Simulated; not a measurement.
One start relaxed at several levels (unnamed code in def2-SVP; the program runs unrestricted): hexamethyldisilane, multiplicity 3.

```xyz
26

C     -1.8363    -0.7258    -1.6378
Si    -1.1991    -0.1901     0.0238
C     -2.1152     1.4181     0.5596
C     -1.5499    -1.5653     1.3140
Si     1.1675     0.2165    -0.0320
C      1.8500     0.7465     1.6712
C      1.5967     1.5620    -1.2984
C      2.1149    -1.3590    -0.5494
H     -1.3658    -1.6732    -1.9880
H     -1.6664    -0.0029    -2.3644
H     -2.9113    -0.9256    -1.6409
H     -3.1576     1.2084     0.6650
H     -1.7987     1.7471     1.5277
H     -1.9311     2.2046    -0.1974
H     -2.6612    -1.7163     1.3708
H     -1.1199    -2.5191     1.0614
H     -1.2886    -1.2975     2.3263
H      2.9013     0.9239     1.6019
H      1.3942     1.6595     1.9747
H      1.6845    -0.0025     2.3913
H      1.2406     1.2889    -2.3346
H      1.1332     2.4693    -1.0690
H      2.6230     1.7166    -1.3633
H      1.7688    -1.7663    -1.5302
H      1.9039    -2.1908     0.1421
H      3.2224    -1.2270    -0.6243
```
Charge 0, spin multiplicity 3.

Bonds are judged by distance (1.2 times the sum of covalent radii, 1.32 for bridging hydrogen, 1.5 where pieces are held stiffly; atoms across a flat four-ring of two O, N, S or halogen bridges, and doubly bridged s-block atoms, are not joined).

The multiplicity alone is fixed; the levels may sit in different spatial states.

```json
[
 {"level": "PBE", "first stationary point": "very flat minimum (lowest mode 13 cm⁻¹; its symmetry is not resolved)", "lowering from it (kcal/mol)": "0.0", "final structure": "complex of C3H9Si + C3H9Si (closest contact H···H 3.1 Å), C[Si](C)C.C[Si](C)C", "point group": "C2h", "C–Si bonds (Å)": "1.900 to 1.902", "C–H bonds (Å)": "1.109 to 1.113", "lowest mode (cm⁻¹)": "13", "rough cost (core-s, shared machine)": "2000"},
 {"level": "r2SCAN", "first stationary point": "minimum of the loosely bound pieces", "lowering from it (kcal/mol)": "0.0", "final structure": "complex of C3H9Si + C3H9Si (closest contact H···H 3.0 Å), C[Si](C)C.C[Si](C)C", "point group": "C2h", "C–Si bonds (Å)": "1.888 to 1.889", "C–H bonds (Å)": "1.102 to 1.106", "lowest mode (cm⁻¹)": "23", "rough cost (core-s, shared machine)": "3000"},
 {"level": "PBE0", "first stationary point": "very flat minimum (lowest mode 16 cm⁻¹; its symmetry is not resolved)", "lowering from it (kcal/mol)": "0.0", "final structure": "complex of C3H9Si + C3H9Si (closest contact H···H 3.1 Å), C[Si](C)C.C[Si](C)C", "point group": "C2h", "C–Si bonds (Å)": "1.888 to 1.889", "C–H bonds (Å)": "1.101 to 1.105", "lowest mode (cm⁻¹)": "16", "rough cost (core-s, shared machine)": "4000"}
]
```

Which piece holds the spin is not read from the run. Distances between the pieces and their soft modes are only loosely converged.
PBE: At this level the state lies 72.4 kcal/mol above the end found at multiplicity 1.
PBE, PBE0: At the end point <S²> = 2.00.
r2SCAN: At this level the state lies 71.6 kcal/mol above the end found at multiplicity 1.
r2SCAN: At the end point <S²> = 2.01.
PBE0: At this level the state lies 73.8 kcal/mol above the end found at multiplicity 1.
